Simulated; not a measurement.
## Molecular dynamics of CH₈AlClSi

Input file:

```yaml
crystal:
  periodic: [false, false, false]
  atoms:
    - { symbol: Al, position_ang: [-0.8737, -0.5476, 0.1241] }
    - { symbol: H, position_ang: [-1.5999, 1.3092, -0.0937] }
    - { symbol: C, position_ang: [0.0273, -0.9581, 1.8335] }
    - { symbol: Cl, position_ang: [-2.3251, -1.5942, -0.8057] }
    - { symbol: H, position_ang: [-0.7636, 1.0772, -0.5587] }
    - { symbol: Si, position_ang: [0.8417, 0.7895, -1.4914] }
    - { symbol: H, position_ang: [0.998, -1.4219, 1.6304] }
    - { symbol: H, position_ang: [0.2347, -0.0422, 2.3912] }
    - { symbol: H, position_ang: [-0.5246, -1.6369, 2.4932] }
    - { symbol: H, position_ang: [1.6145, 1.8994, -0.8981] }
    - { symbol: H, position_ang: [1.8918, -0.1999, -1.8086] }
    - { symbol: H, position_ang: [0.4789, 1.3254, -2.8163] }
magnetization:
  spin_polarized: true
basis:
  gaussian: { orbitals: "6-31G" }
hamiltonian:
  xc: lda
md:
  timestep: 0.5
  n_steps: 150
  ensemble: nve
  temperature: 600.0
  initial_velocities: maxwell_boltzmann
  seed: 201381
```

Launched with:

```bash
$ dft run input.yaml --threads 1 --pin off --max-ram 2048MiB --backend cpu --events-out ev --progress --plain --runs-dir out
```

It starts from a rough guess of a transition structure, not a stationary point.

Output, in part (one step line in 3, the closing report, with atoms numbered from 0):

```
md step     0: t =     0.00 fs  T =   600.0 K  F+E_penalty+E_count = -28047.91965066 eV  E_kin = 0.775560 eV  conserved = -28047.14409067 eV  (25 SCF iters)
md step     3: t =     1.50 fs  T =   649.5 K  F+E_penalty+E_count = -28047.98345389 eV  E_kin = 0.839598 eV  conserved = -28047.14385586 eV  (23 SCF iters)
md step     6: t =     3.00 fs  T =   710.2 K  F+E_penalty+E_count = -28048.06179046 eV  E_kin = 0.918047 eV  conserved = -28047.14374312 eV  (23 SCF iters)
md step     9: t =     4.50 fs  T =   786.4 K  F+E_penalty+E_count = -28048.16103160 eV  E_kin = 1.016533 eV  conserved = -28047.14449855 eV  (23 SCF iters)
md step    12: t =     6.00 fs  T =   815.9 K  F+E_penalty+E_count = -28048.19923458 eV  E_kin = 1.054577 eV  conserved = -28047.14465734 eV  (24 SCF iters)
md step    15: t =     7.50 fs  T =   845.2 K  F+E_penalty+E_count = -28048.23512281 eV  E_kin = 1.092496 eV  conserved = -28047.14262708 eV  (23 SCF iters)
md step    18: t =     9.00 fs  T =   992.1 K  F+E_penalty+E_count = -28048.42798196 eV  E_kin = 1.282420 eV  conserved = -28047.14556164 eV  (23 SCF iters)
md step    21: t =    10.50 fs  T =  1054.0 K  F+E_penalty+E_count = -28048.50670943 eV  E_kin = 1.362451 eV  conserved = -28047.14425810 eV  (26 SCF iters)
md step    24: t =    12.00 fs  T =  1099.6 K  F+E_penalty+E_count = -28048.56471729 eV  E_kin = 1.421339 eV  conserved = -28047.14337852 eV  (23 SCF iters)
md step    27: t =    13.50 fs  T =  1205.4 K  F+E_penalty+E_count = -28048.70335074 eV  E_kin = 1.558105 eV  conserved = -28047.14524589 eV  (23 SCF iters)
md step    30: t =    15.00 fs  T =  1228.6 K  F+E_penalty+E_count = -28048.73253550 eV  E_kin = 1.588109 eV  conserved = -28047.14442605 eV  (23 SCF iters)
md step    33: t =    16.50 fs  T =  1269.7 K  F+E_penalty+E_count = -28048.78534357 eV  E_kin = 1.641186 eV  conserved = -28047.14415722 eV  (24 SCF iters)
md step    36: t =    18.00 fs  T =  1347.3 K  F+E_penalty+E_count = -28048.88661260 eV  E_kin = 1.741459 eV  conserved = -28047.14515401 eV  (23 SCF iters)
md step    39: t =    19.50 fs  T =  1362.6 K  F+E_penalty+E_count = -28048.90446965 eV  E_kin = 1.761236 eV  conserved = -28047.14323414 eV  (23 SCF iters)
md step    42: t =    21.00 fs  T =  1455.2 K  F+E_penalty+E_count = -28049.02561313 eV  E_kin = 1.880931 eV  conserved = -28047.14468198 eV  (23 SCF iters)
md step    45: t =    22.50 fs  T =  1491.1 K  F+E_penalty+E_count = -28049.07357867 eV  E_kin = 1.927361 eV  conserved = -28047.14621808 eV  (23 SCF iters)
md step    48: t =    24.00 fs  T =  1412.4 K  F+E_penalty+E_count = -28048.96802893 eV  E_kin = 1.825684 eV  conserved = -28047.14234449 eV  (25 SCF iters)
md step    51: t =    25.50 fs  T =  1442.2 K  F+E_penalty+E_count = -28049.01042102 eV  E_kin = 1.864218 eV  conserved = -28047.14620257 eV  (25 SCF iters)
md step    54: t =    27.00 fs  T =  1352.9 K  F+E_penalty+E_count = -28048.89270342 eV  E_kin = 1.748804 eV  conserved = -28047.14389914 eV  (26 SCF iters)
md step    57: t =    28.50 fs  T =  1274.8 K  F+E_penalty+E_count = -28048.79116333 eV  E_kin = 1.647831 eV  conserved = -28047.14333278 eV  (26 SCF iters)
md step    60: t =    30.00 fs  T =  1261.0 K  F+E_penalty+E_count = -28048.77574682 eV  E_kin = 1.629939 eV  conserved = -28047.14580787 eV  (24 SCF iters)
md step    63: t =    31.50 fs  T =  1151.2 K  F+E_penalty+E_count = -28048.63095926 eV  E_kin = 1.488017 eV  conserved = -28047.14294270 eV  (24 SCF iters)
md step    66: t =    33.00 fs  T =  1138.1 K  F+E_penalty+E_count = -28048.61651462 eV  E_kin = 1.471131 eV  conserved = -28047.14538327 eV  (27 SCF iters)
md step    69: t =    34.50 fs  T =  1099.4 K  F+E_penalty+E_count = -28048.56551878 eV  E_kin = 1.421111 eV  conserved = -28047.14440769 eV  (24 SCF iters)
md step    72: t =    36.00 fs  T =  1040.4 K  F+E_penalty+E_count = -28048.48814377 eV  E_kin = 1.344795 eV  conserved = -28047.14334914 eV  (26 SCF iters)
md step    75: t =    37.50 fs  T =  1049.2 K  F+E_penalty+E_count = -28048.50165593 eV  E_kin = 1.356195 eV  conserved = -28047.14546067 eV  (25 SCF iters)
md step    78: t =    39.00 fs  T =   955.5 K  F+E_penalty+E_count = -28048.37938215 eV  E_kin = 1.235104 eV  conserved = -28047.14427802 eV  (25 SCF iters)
md step    81: t =    40.50 fs  T =   904.4 K  F+E_penalty+E_count = -28048.31213696 eV  E_kin = 1.169059 eV  conserved = -28047.14307751 eV  (25 SCF iters)
md step    84: t =    42.00 fs  T =   972.8 K  F+E_penalty+E_count = -28048.40259505 eV  E_kin = 1.257379 eV  conserved = -28047.14521627 eV  (25 SCF iters)
md step    87: t =    43.50 fs  T =   981.5 K  F+E_penalty+E_count = -28048.41168689 eV  E_kin = 1.268648 eV  conserved = -28047.14303931 eV  (24 SCF iters)
md step    90: t =    45.00 fs  T =  1087.6 K  F+E_penalty+E_count = -28048.54981995 eV  E_kin = 1.405826 eV  conserved = -28047.14399395 eV  (24 SCF iters)
md step    93: t =    46.50 fs  T =  1202.3 K  F+E_penalty+E_count = -28048.70016713 eV  E_kin = 1.554110 eV  conserved = -28047.14605695 eV  (24 SCF iters)
md step    96: t =    48.00 fs  T =  1229.4 K  F+E_penalty+E_count = -28048.73202728 eV  E_kin = 1.589072 eV  conserved = -28047.14295561 eV  (23 SCF iters)
md step    99: t =    49.50 fs  T =  1329.6 K  F+E_penalty+E_count = -28048.86480226 eV  E_kin = 1.718674 eV  conserved = -28047.14612777 eV  (23 SCF iters)
md step   102: t =    51.00 fs  T =  1330.3 K  F+E_penalty+E_count = -28048.86280447 eV  E_kin = 1.719484 eV  conserved = -28047.14332079 eV  (24 SCF iters)
md step   105: t =    52.50 fs  T =  1403.0 K  F+E_penalty+E_count = -28048.95730332 eV  E_kin = 1.813457 eV  conserved = -28047.14384655 eV  (24 SCF iters)
md step   108: t =    54.00 fs  T =  1499.9 K  F+E_penalty+E_count = -28049.08544247 eV  E_kin = 1.938815 eV  conserved = -28047.14662791 eV  (24 SCF iters)
md step   111: t =    55.50 fs  T =  1434.9 K  F+E_penalty+E_count = -28048.99736684 eV  E_kin = 1.854769 eV  conserved = -28047.14259823 eV  (25 SCF iters)
md step   114: t =    57.00 fs  T =  1472.4 K  F+E_penalty+E_count = -28049.04874676 eV  E_kin = 1.903233 eV  conserved = -28047.14551375 eV  (24 SCF iters)
md step   117: t =    58.50 fs  T =  1467.0 K  F+E_penalty+E_count = -28049.04089685 eV  E_kin = 1.896279 eV  conserved = -28047.14461775 eV  (23 SCF iters)
md step   120: t =    60.00 fs  T =  1418.0 K  F+E_penalty+E_count = -28048.97625090 eV  E_kin = 1.832846 eV  conserved = -28047.14340479 eV  (25 SCF iters)
md step   123: t =    61.50 fs  T =  1429.2 K  F+E_penalty+E_count = -28048.99282289 eV  E_kin = 1.847350 eV  conserved = -28047.14547307 eV  (23 SCF iters)
md step   126: t =    63.00 fs  T =  1344.9 K  F+E_penalty+E_count = -28048.88270660 eV  E_kin = 1.738371 eV  conserved = -28047.14433538 eV  (23 SCF iters)
md step   129: t =    64.50 fs  T =  1286.3 K  F+E_penalty+E_count = -28048.80707980 eV  E_kin = 1.662649 eV  conserved = -28047.14443118 eV  (24 SCF iters)
md step   132: t =    66.00 fs  T =  1257.3 K  F+E_penalty+E_count = -28048.77015071 eV  E_kin = 1.625181 eV  conserved = -28047.14496992 eV  (24 SCF iters)
md step   135: t =    67.50 fs  T =  1189.0 K  F+E_penalty+E_count = -28048.67969993 eV  E_kin = 1.536908 eV  conserved = -28047.14279145 eV  (23 SCF iters)
md step   138: t =    69.00 fs  T =  1247.0 K  F+E_penalty+E_count = -28048.75671496 eV  E_kin = 1.611858 eV  conserved = -28047.14485660 eV  (23 SCF iters)
md step   141: t =    70.50 fs  T =  1246.3 K  F+E_penalty+E_count = -28048.75708732 eV  E_kin = 1.610905 eV  conserved = -28047.14618262 eV  (23 SCF iters)
md step   144: t =    72.00 fs  T =  1145.6 K  F+E_penalty+E_count = -28048.62339993 eV  E_kin = 1.480816 eV  conserved = -28047.14258361 eV  (24 SCF iters)
md step   147: t =    73.50 fs  T =  1156.4 K  F+E_penalty+E_count = -28048.64036225 eV  E_kin = 1.494734 eV  conserved = -28047.14562873 eV  (23 SCF iters)
md step   150: t =    75.00 fs  T =  1098.7 K  F+E_penalty+E_count = -28048.56346623 eV  E_kin = 1.420222 eV  conserved = -28047.14324450 eV  (26 SCF iters)
Total energy: -28048.56351981 eV, -1030.7656973539 hartree
Atom 0 at    -0.485677    -0.823203     0.127290 Å, force     2.480953     1.660796     0.053681 eV/Å
Atom 1 at    -7.488276     3.517186     0.066076 Å, force     1.632144     0.821464     0.324499 eV/Å
Atom 2 at    -0.163643    -0.954075     2.012656 Å, force     0.516534    -0.706656     0.139241 eV/Å
Atom 3 at    -2.177512    -1.391444    -0.823647 Å, force    -2.794260    -1.142696    -1.395332 eV/Å
Atom 4 at    -6.753416     3.887225     0.212065 Å, force    -1.632212    -0.821309    -0.324482 eV/Å
Atom 5 at     0.833565     0.613844    -1.580784 Å, force    -0.320553     0.513518    -0.411803 eV/Å
Atom 6 at     0.867404    -1.417623     2.100128 Å, force    -0.461336     0.932599     0.274006 eV/Å
Atom 7 at    -0.232447     0.138024     2.249809 Å, force     0.512389    -0.451682     0.570115 eV/Å
Atom 8 at    -0.810377    -1.567826     2.681343 Å, force    -0.093568     0.392619    -0.459556 eV/Å
Atom 9 at     1.818262     1.629456    -0.992366 Å, force    -0.078692    -0.167245     0.163849 eV/Å
Atom 10 at     1.748757    -0.335906    -2.359341 Å, force    -0.109833     0.041930    -0.028036 eV/Å
Atom 11 at     0.104957     1.552465    -2.716883 Å, force     0.348434    -1.073335     1.093818 eV/Å
Dipole moment:     0.273432    -0.092915     0.510155 e Å
```

All steps were run. The conserved energy stayed within 0.22 meV per atom of its start (net change 0.07 meV per atom), so the integration is sound. The kinetic energy rose, since the run started high on the potential surface and went downhill. It ends in pieces (CH6AlClSi + H2), so much of that is their flight and rotation, not heat. A run of 0.075 ps of so small a system gives no equilibrium averages. The orbitals were unrestricted but ended closed-shell. Limits of this set-up: no polarisation functions.

The planned step would form Al1–Si6, H2–H5 and break Al1–H2, H5–Si6. These pairs go: Al1–Si6 2.71 → 2.59 Å, H2–H5 0.98 → 0.84 Å, Al1–H2 2.01 → 8.24 Å, H5–Si6 1.88 → 8.46 Å. In the last frame they stand as after the step (other bonds may differ from the relaxed reactants and products). Also parted: Al1–H5 1.77 → 7.84 Å. It ends as CH6AlClSi + H2. Pairs count as bonded within 1.25 times the sum of covalent radii (0.12 Å more for H–H).

Last frame:

```xyz
12
Properties=species:S:1:pos:R:3
Al -0.486 -0.823 0.127
H -7.488 3.517 0.066
C -0.164 -0.954 2.013
Cl -2.178 -1.391 -0.824
H -6.753 3.887 0.212
Si 0.834 0.614 -1.581
H 0.867 -1.418 2.100
H -0.232 0.138 2.250
H -0.810 -1.568 2.681
H 1.818 1.629 -0.992
H 1.749 -0.336 -2.359
H 0.105 1.552 -2.717
```

Run time: 7.9 min on 1 thread of Arm Neoverse V1, with other jobs on the host, peak memory 0.13 GiB.
